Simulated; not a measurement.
Reactions of `F[SiH](F)[SiH](Cl)Cl`.

Computed with an electronic-structure code on PBE0-D4/def2-TZVP structures; ΔE is electronic, products minus reactants. CCSD(T)/CBS adds triple-zeta CCSD(T) − MP2 to the extrapolated MP2 energy (def2 sets, frozen cores). This one scheme is used for every species. Functionals use def2-TZVPP. For Br outer-core shells are correlated without core-valence functions, which leaves a few kJ/mol of doubt a bond. Scalar relativity is left out up to krypton. One conformer a species, not always the lowest.

```tsv
reaction	B2PLYP (kJ/mol)	ωB97M-V (kJ/mol)	PBE-D4 (kJ/mol)	MP2/CBS(def2) (kJ/mol)
`F[SiH](F)[SiH](Cl)Cl` + `CO[SiH2]S` → `CO[SiH2]S[SiH](F)F` + `Cl[SiH2]Cl`	-90	-98	-79	-104
`F[SiH](F)[SiH](Cl)Cl` + `OC1=COC1` → `O[SiH](F)[SiH](Cl)Cl` + `FC1=COC1`	48	44	43	51
`F[SiH](F)[SiH](Cl)Cl` → `F[Si]F` + `Cl[SiH2]Cl`	111	106	128	132
`F[SiH](F)[SiH](Cl)Cl` + `O[SiH2]S` → `F[SiH](F)O[SiH2]S` + `Cl[SiH2]Cl`	-160	-158	-124	-162
`F[SiH](F)[SiH](Cl)Cl` + `F[SiH3]` → `F[SiH](F)[SiH3]` + `F[SiH](Cl)Cl`	-24	-26	-26	-21
`F[SiH](F)[SiH](Cl)Cl` + `C#CC#C` → `C#C[SiH](F)F` + `C#C[SiH](Cl)Cl`	-89	-98	-53	-102
`F[SiH](F)[SiH](Cl)Cl` + `C=C[SiH3]` → `C=C[SiH](Cl)Cl` + `F[SiH](F)[SiH3]`	-20	-21	-19	-21
`F[SiH](F)[SiH](Cl)Cl` + `C=CBr` → `F[SiH](F)Br` + `C=C[SiH](Cl)Cl`	-176	-183	-155	-191
`F[SiH](F)[SiH](Cl)Cl` + H₂O → `O[SiH](Cl)Cl` + `F[SiH2]F`	-137	-135	-106	-136
`F[SiH](F)[SiH](Cl)Cl` + `FCF` → `FC[SiH](F)F` + `F[SiH](Cl)Cl`	-197	-198	-168	-209
```

**Question.** Give the CCSD(T)/CBS values in the same order. (Best estimate.)

**Answer.** The calculation gave: -94, 49, 123, -158, -24, -99, -21, -181, -129, -199 kJ/mol.

Largest T1 diagnostic: 0.015, for `F[Si]F`.

Wall-clock times of runs on species here (3 to 13 atoms): PBE-D4/def2-TZVPP single point (25 runs), 0.25 to 6 s each on 2 to 4 threads, plus one NVIDIA H100 GPU for one of the runs; PBE0-D4/def2-TZVP vibrational analysis (21 runs), 0.8 s to 4.8 min each on 2 to 4 threads, plus one NVIDIA H100 GPU for one of the runs. They ran on various AMD EPYC, Arm Neoverse and Intel Xeon processors (where recorded). Some hosts and some GPUs were shared, so the times are rough. The program was a development build.
